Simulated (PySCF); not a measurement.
# Ionisation energy of Rn²⁺ by level of theory

Rn²⁺ [Xe] 4f14 5d10 6s2 6p4 (3P) → Rn³⁺ [Xe] 4f14 5d10 6s2 6p3 (4S), as a difference of total energies. Computed with PySCF 2.14 in ANO-RCC-VTZP, with scalar relativity by spin-free X2C-1e. Correlated levels: valence: [Xe] 4f14 5d10 frozen; valence and next inner shell: [Kr] 4d10 4f14 frozen. The calculations carry no spin-orbit coupling.

Task: Order these methods by the ionisation energy they give, lowest first.
A. MP2 (valence)
B. r2SCAN
C. LDA
D. TPSS

Result: A (28.226 eV), B (28.585 eV), D (28.624 eV), C (29.054 eV).

Spin-orbit coupling is strong in these open shells (close to jj coupling). The scalar numbers leave it out and a first-order estimate fails, so it can dominate the gap to the real levels.

Errors of the correlated levels include the incompleteness of this basis and the frozen core.

For comparison: 29.4 ± 1 eV (semi-empirical (NIST evaluation); NIST Atomic Spectra Database, ionization energies).
